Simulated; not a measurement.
Species: the hassium ion Hs2+. Configuration: [Rn] 5f14 6d5 7s1.

All-electron calculation, Dirac Kohn-Sham, PBE, spin-unpolarised, spherical densities, point nucleus; open shells fill j = l - 1/2 first. Program: a radial shooting solver on a logarithmic mesh with Libxc functionals.

Energy parts (eV):
part                       energy
total                 -1169109.16
kinetic                1633036.63
electron-nucleus      -3203979.79
Hartree                 419634.14
exchange-correlation    -17800.14

Orbitals (lengths in bohr, moments of r in powers of bohr; r(90%) holds 90 % of the orbital's charge):
| orbital | occ. | eigenvalue (eV) | r(90%) | <1/r> |
|---|---|---|---|---|
| 1s1/2 | 2 | -174515.1 | 0.0198 | 173.9 |
| 2s1/2 | 2 | -34849.80 | 0.0692 | 45.85 |
| 2p1/2 | 2 | -33720.51 | 0.0589 | 45.50 |
| 2p3/2 | 4 | -24853.46 | 0.0759 | 27.52 |
| 3s1/2 | 2 | -9242.535 | 0.169 | 16.13 |
| 3p1/2 | 2 | -8740.665 | 0.161 | 15.95 |
| 3p3/2 | 4 | -6613.565 | 0.193 | 11.16 |
| 3d3/2 | 4 | -5893.850 | 0.171 | 11.06 |
| 3d5/2 | 6 | -5515.762 | 0.179 | 10.30 |
| 4s1/2 | 2 | -2591.595 | 0.350 | 6.859 |
| 4p1/2 | 2 | -2357.717 | 0.349 | 6.716 |
| 4p3/2 | 4 | -1760.781 | 0.407 | 5.085 |
| 4d3/2 | 4 | -1414.784 | 0.405 | 4.917 |
| 4d5/2 | 6 | -1315.225 | 0.420 | 4.647 |
| 4f5/2 | 6 | -860.1105 | 0.405 | 4.427 |
| 4f7/2 | 8 | -831.2898 | 0.412 | 4.326 |
| 5s1/2 | 2 | -655.9366 | 0.686 | 3.144 |
| 5p1/2 | 2 | -555.6566 | 0.707 | 3.019 |
| 5p3/2 | 4 | -390.2965 | 0.826 | 2.387 |
| 5d3/2 | 4 | -249.3492 | 0.899 | 2.177 |
| 5d5/2 | 6 | -225.6124 | 0.938 | 2.065 |
| 5f5/2 | 6 | -63.1812 | 1.21 | 1.648 |
| 5f7/2 | 8 | -58.6967 | 1.25 | 1.603 |
| 6s1/2 | 2 | -123.1540 | 1.45 | 1.355 |
| 6p1/2 | 2 | -89.8301 | 1.59 | 1.231 |
| 6p3/2 | 4 | -59.1565 | 1.95 | 0.9597 |
| 6d3/2 | 4 | -23.8699 | 2.76 | 0.6967 |
| 6d5/2 | 1 | -21.6461 | 2.94 | 0.6505 |
| 7s1/2 | 1 | -23.6256 | 3.58 | 0.5100 |

The highest occupied level is 6d5/2 at -21.646 eV. For comparison, the ionisation energy in NIST's Atomic Spectra Database is 29.3 eV (semi-empirical). In exact Kohn-Sham theory the highest level is minus the ionisation energy, but local and semilocal functionals leave it too shallow, through self-interaction and a potential that decays too fast; potentials with the right tail come closer. The density falls to 0.001 e/bohr^3 at r = 3.98 bohr.

Beside tabulated values, note that spin-unpolarised runs miss the spin-polarisation part of the exchange energy of open shells.

Cost: the calculation behind this took 0.19 s of wall time on one thread (processor not recorded).
